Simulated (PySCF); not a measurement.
Intended: singlet silylene (H2Si), singlet, at a GFN2-xTB geometry, MP2/STO-3G (PySCF).

The PySCF input:
```python
from pyscf import gto, scf, mp

mol = gto.M(
    atom='''
Si   -0.006668   -0.002780    0.122759
H     0.047787    1.131724   -0.834069
H     0.045568   -1.092808   -0.884561
''',
    basis='sto-33g',
    charge=0,
    spin=0,
    verbose=4,
)

mf = scf.RHF(mol)
mf.kernel()

pt = mp.MP2(mf)
pt.kernel()
print('E(MP2) = %.10f' % pt.e_tot)
```

The log (banner, timings and long lists left out):

```
Traceback (most recent call last):
  File "site-packages/pyscf/gto/basis/__init__.py", line 695, in load
  File "site-packages/basis_set_exchange/api.py", line 213, in get_basis
  File "site-packages/basis_set_exchange/api.py", line 84, in _get_basis_metadata
KeyError: 'Basis set sto-33g does not exist'

During handling of the above exception, another exception occurred:

Traceback (most recent call last):
  File "input.py", line 3, in <module>
  File "site-packages/pyscf/gto/mole.py", line 119, in M
  File "site-packages/pyscf/gto/mole.py", line 2563, in build
  File "site-packages/pyscf/gto/mole.py", line 458, in format_basis
  File "site-packages/pyscf/gto/mole.py", line 493, in converter
  File "site-packages/pyscf/gto/mole.py", line 486, in load
  File "site-packages/pyscf/gto/basis/__init__.py", line 698, in load
pyscf.lib.exceptions.BasisNotFoundError: sto-33g
```

### Question
Why isn't this the intended calculation, and what should change?

### Answer
The basis name is misspelt as sto-33g. The program stops before any SCF cycle: `pyscf.lib.exceptions.BasisNotFoundError: sto-33g`. Mend: type STO-3G.
```diff
 ''',
-    basis='sto-33g',
+    basis='sto-3g',
     charge=0,
```
The mended run converges to -286.69994 Eh.
